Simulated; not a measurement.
`[CH3][Sn]([Cl])([Cl])[Cl]` + `C[SiH2][SiH](F)Cl` → `[Cl][Sn]([Cl])([Cl])[Cl]` + `C[SiH2][SiH](C)F`  (redistribution)

Computed with an electronic-structure code on PBE0-D4/def2-TZVP structures; ΔE is electronic, products minus reactants. CCSD(T)/CBS is the MP2 limit (def2-TZVPP, def2-QZVPP) plus CCSD(T) − MP2 in def2-TZVPP, frozen cores. DFT in def2-TZVPP. B3LYP here is the variant with VWN-RPA as its local correlation; programs differ in this. Elements past krypton have def2 core potentials. For Sn outer-core shells are correlated without core-valence functions, which leaves a few kJ/mol of doubt a bond. Each species was taken in one conformer, which may not be the lowest.

```csv
level,ΔE (kJ/mol),difference from CCSD(T)/CBS
B3LYP-D4,30.0,-4.2
ωB97X-V,30.9,-3.3
B2PLYP,32.5,-1.7
PBE,30.0,-4.2
HF/def2-TZVPP,27.1,-7.1
CCSD(T)/def2-TZVPP,35.0,0.8
HF/def2-QZVPP,25.6,-8.6
SCS-MP2/def2-QZVPP,35.8,1.6
HF/CBS(def2),25.4,-8.8
MP2/CBS(def2),38.7,4.5
CCSD(T)/CBS,34.2,0
```

Largest T1 diagnostic among the species: 0.011.

In def2-TZVPP, CCSD(T) changes the Hartree–Fock value by +7.9 kJ/mol (the triples alone add +0.4 kJ/mol) and MP2 changes it by +12.5 kJ/mol.

CCSD(T)/CBS has its own doubt, a few kJ/mol and more with outer-core shells, so smaller differences from it don't rank the levels.

Wall-clock times of runs on species here (5 to 14 atoms): PBE0-D4/def2-TZVPP single point (4 runs), 1.9 to 3.8 s each; CCSD(T)/def2-TZVPP single point (4 runs), 95 s to 4.3 min each. They ran on 4 threads of various AMD EPYC, Arm Neoverse and Intel Xeon processors. The hosts were shared with other jobs. The program was a development build.
